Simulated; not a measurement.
Reactions of ClFH4Si2, SMILES `F[SiH]([SiH3])Cl`.

Calculated with an electronic-structure code (gas phase, PBE0-D4/def2-TZVP geometries, no zero-point term in ΔE). CBS: MP2 limit from def2 TZ/QZ plus the TZ coupled-cluster correction, frozen cores. This one scheme is used for every species. DFT in def2-TZVPP. No spin–orbit coupling; open shells (•) take unrestricted orbitals. def2 core potentials past Kr. For Br, Ge, I, Se outer-core shells are correlated without core-valence functions, which leaves a few kJ/mol of doubt a bond. Scalar relativity is left out up to krypton. One conformer a species, not always the lowest.

```json
{"reaction": "`F[SiH]([SiH3])Cl` + HI → `F[SiH](Cl)I` + SiH₄", "CCSD(T)/CBS(def2) (kcal/mol)": "-21.7"}
{"reaction": "`F[SiH]([SiH3])Cl` + `C[SiH]1CO1` → `F[SiH2][SiH3]` + `C[Si]1(Cl)CO1`", "CCSD(T)/CBS(def2) (kcal/mol)": "-0.4"}
{"reaction": "`F[SiH]([SiH3])Cl` → `F[SiH3]` + `[SiH]Cl`", "CCSD(T)/CBS(def2) (kcal/mol)": "48.1"}
{"reaction": "`F[SiH]([SiH3])Cl` + `C[SiH2][SiH2]Br` → `C[SiH2][SiH](F)Cl` + `[SiH3][SiH2]Br`", "CCSD(T)/CBS(def2) (kcal/mol)": "-0.1"}
{"reaction": "`F[SiH]([SiH3])Cl` + `C[SeH]` → `C[Se][SiH](F)Cl` + SiH₄", "CCSD(T)/CBS(def2) (kcal/mol)": "?"}
{"reaction": "`F[SiH]([SiH3])Cl` → `F[SiH2][SiH2]Cl`", "CCSD(T)/CBS(def2) (kcal/mol)": "?"}
{"reaction": "`F[SiH]([SiH3])Cl` → `F[SiH]Cl`• + `[SiH3]`•", "CCSD(T)/CBS(def2) (kcal/mol)": "?"}
{"reaction": "`F[SiH]([SiH3])Cl` + `[SiH3]C#[C][GeH3]` → `F[SiH](Cl)C#[C][GeH3]` + `[SiH3][SiH3]`", "CCSD(T)/CBS(def2) (kcal/mol)": "-3.3"}
{"reaction": "`F[SiH]([SiH3])Cl` + `[SiH3]C1=CN1` → `[SiH3]C1=CN1[SiH3]` + `F[SiH2]Cl`", "CCSD(T)/CBS(def2) (kcal/mol)": "-7.5"}
```

Question: Fill in the missing values. (Best estimate.)

Answer: Computed: `F[SiH]([SiH3])Cl` + `C[SeH]` → `C[Se][SiH](F)Cl` + SiH₄: -17.6 kcal/mol; `F[SiH]([SiH3])Cl` → `F[SiH2][SiH2]Cl`: +4.1 kcal/mol; `F[SiH]([SiH3])Cl` → `F[SiH]Cl`• + `[SiH3]`•: +81.0 kcal/mol.

Largest T1 diagnostic: 0.015, for `[SiH3]`•.

Wall times of runs on species here (2 to 12 atoms): PBE0-D4/def2-TZVPP single point (23 runs), 0.35 to 10 s each on 2 to 4 threads; PBE0-D4/def2-TZVP vibrational analysis (18 runs), 3.6 s to 5.1 min each on 2 to 4 threads, plus one NVIDIA H100 GPU for one of the runs. They ran on various AMD EPYC and Arm Neoverse processors (where recorded). Some hosts and some GPUs were shared, so the times are rough. The program was a development build.
